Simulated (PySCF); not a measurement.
C₃H₆BNO₂, SMILES C1=NCB(CO1)O. Atoms are numbered in the order given.

```xyz
13

O      0.0919    -2.3916     0.0000
B      0.0524    -1.0332     0.0000
C      1.3820    -0.2000     0.0000
N      1.2044     1.2519     0.0000
C      0.0497     1.7602     0.0000
O     -1.1801     1.1899     0.0000
C     -1.3165    -0.2326     0.0000
H     -0.7726    -2.8188     0.0000
H      2.0060    -0.4817     0.8691
H      2.0060    -0.4817    -0.8691
H     -0.0713     2.8530     0.0000
H     -1.9234    -0.5101    -0.8831
H     -1.9234    -0.5101     0.8831
```

Geometry optimised at ωB97X-D3(BJ)/def2-SVP. This is a generated structure with no PubChem entry under its InChIKey; it may be hypothetical. The values are those of a single conformer.

Vertical ionisation energy (IE) and electron affinity (EA) in eV. Rows of orbital energies are one-electron estimates. Where ΔSCF, EOM or ADC give a negative EA the extra electron is unbound and the value depends on the basis.

```json
[
 {"level": "−ε(HOMO), −ε(LUMO), M06-2X/def2-TZVP (PySCF)", "IE": "8.27", "EA": "-0.85"},
 {"level": "−ε(HOMO), −ε(LUMO), PBE/def2-TZVP (PySCF)", "IE": "?", "EA": "?"}
]
```

Question: Complete the blanks. (The exact figures need the calculation; the answer reports its results.)

Answer: 
- −ε(HOMO), −ε(LUMO), PBE/def2-TZVP (PySCF), IE: 5.38
- −ε(HOMO), −ε(LUMO), PBE/def2-TZVP (PySCF), EA: 1.09
